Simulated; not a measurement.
`N=C1O[CH]1[Zn][F]` + `O[SiH3]` → `[F][Zn][O][SiH3]` + `N=C1CO1`  (ligand exchange at a Zn–C bond)

Program: an electronic-structure code. Geometries: PBE0-D4/def2-TZVP. ΔE: electronic, gas phase. CCSD(T)/CBS is the MP2 limit (def2-TZVPP, def2-QZVPP) plus CCSD(T) − MP2 in def2-TZVPP, frozen cores. DFT in def2-TZVPP. Scalar relativity is left out up to krypton. Each species was taken in one conformer, which may not be the lowest.

```csv
level,ΔE (kJ/mol)
PBE-D4,-41.8
PBE0-D4,-50.2
r2SCANh-D4,-55.0
BHLYP-D4,-64.0
PBE-QIDH,-58.4
revPBE,-42.9
HF/def2-SVP,-85.4
SCS-MP2/def2-TZVPP,-63.5
```

Q: What does CCSD(T)/CBS give? (Estimate.)

A: The calculation gave: -62.0 kJ/mol. The listed levels differ from it by 20.2, 11.8, 7.0, -2.0, 3.6, 19.1, -23.4, -1.5 kJ/mol.

Largest T1 diagnostic among the species: 0.017.

At CCSD(T), def2-SVP lies −8.0 kJ/mol from the extrapolated value and def2-TZVPP +3.3 kJ/mol. From BLYP to BHLYP (50 % exact exchange), in def2-TZVPP and without D4, ΔE moves by −16.3 kJ/mol. In def2-TZVPP, CCSD(T) changes the Hartree–Fock value by +22.0 kJ/mol (the triples alone add +4.0 kJ/mol) and MP2 by +22.6 kJ/mol.

CCSD(T)/CBS has its own doubt, a few kJ/mol, so smaller differences from it don't rank the levels.

Wall times of runs on species here (6 to 8 atoms): CCSD(T)/def2-SVP single point (2 runs), 0.4 to 2.3 s each on 2 threads; PBE0-D4/def2-TZVP vibrational analysis (4 runs), 22 s to 2.6 min each on 2 to 4 threads. They ran on Arm Neoverse V1 or Intel Xeon Platinum 8259CL (where recorded). Some hosts were shared, so the times are rough. The program was a development build.
